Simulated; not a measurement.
Reactions of `FC#C[SeH]`.

Gas-phase electronic energies from the program, PBE0-D4/def2-TZVP geometries. CBS: MP2 limit from def2 TZ/QZ plus the TZ coupled-cluster correction, frozen cores. This one scheme is used for every species. Double bonds are as drawn, so ΔE can hold a change between cis and trans. Functionals use def2-TZVPP. def2 core potentials past Kr. For Ga, Ge, Se, Sn, Te outer-core shells are correlated without core-valence functions, which leaves a few kJ/mol of doubt a bond. Scalar relativity is left out up to krypton. One conformer a species, not always the lowest.

| reaction | PBE0-D4 (eV) | CCSD/CBS(def2) (eV) | HF/CBS(def2) (eV) | ωB97M-V (eV) |
| --- | --- | --- | --- | --- |
| `FC#C[SeH]` + `[CH3][SnH2][CH]=O` → `[CH3][SnH2][SeH]` + `O=CC#CF` | -1.55 | -1.55 | -1.64 | -1.48 |
| `FC#C[SeH]` + `CB(O)C=O` → `CB(O)[SeH]` + `O=CC#CF` | -1.02 | -0.95 | -0.94 | -0.92 |
| `FC#C[SeH]` + `OC([SiH3])(S)S` → `OC(S)(S)[SeH]` + `FC#C[SiH3]` | -0.53 | -0.61 | -0.58 | -0.54 |
| `FC#C[SeH]` + H₂Te → `FC#C[TeH]` + H₂Se | -0.16 | -0.24 | -0.20 | -0.19 |
| `FC#C[SeH]` + `[CH3][GaH][CH3]` → `[CH3][Ga]([CH3])[SeH]` + `C#CF` | -1.74 | -1.83 | -1.80 | -1.74 |
| `FC#C[SeH]` + H₂ → `C#CF` + H₂Se | -0.64 | -0.75 | -0.91 | -0.70 |
| `FC#C[SeH]` + `O/C=C(/S)Cl` → `O/C=C(/Cl)[SeH]` + `FC#CS` | 0.27 | 0.25 | 0.28 | 0.27 |
| `FC#C[SeH]` + `[F][SnH]([F])[F]` → `[F][Sn]([F])([F])[SeH]` + `C#CF` | -1.22 | -1.32 | -1.27 | -1.23 |
| `FC#C[SeH]` + `C=[CH][GeH3]` → `C=[C]([GeH3])[SeH]` + `C#CF` | -0.11 | -0.15 | -0.01 | -0.11 |
| `FC#C[SeH]` + `CBCl` → `CB(Cl)[SeH]` + `C#CF` | -1.22 | -1.26 | -1.10 | -1.21 |

Give the CCSD(T)/CBS values in the same order. (Best estimate.)

The program gave: -1.53, -0.97, -0.62, -0.24, -1.82, -0.70, 0.25, -1.32, -0.17, -1.28 eV.

Largest T1 diagnostic: 0.015, for `O=CC#CF`.

Wall times of runs on species here (2 to 11 atoms): PBE0-D4/def2-TZVPP single point (25 runs), 0.05 to 20 s each; wB97M-V/def2-TZVPP single point (25 runs), 0.15 to 33 s each; PBE0-D4/def2-TZVP relaxation (25 runs), 0.15 s to 4.4 min each; PBE0-D4/def2-TZVP vibrational analysis (23 runs), 0.15 s to 8.5 min each. They ran on 2 to 4 threads of various AMD EPYC, Arm Neoverse and Intel Xeon processors (where recorded). Some hosts were shared, and the program was a development build.
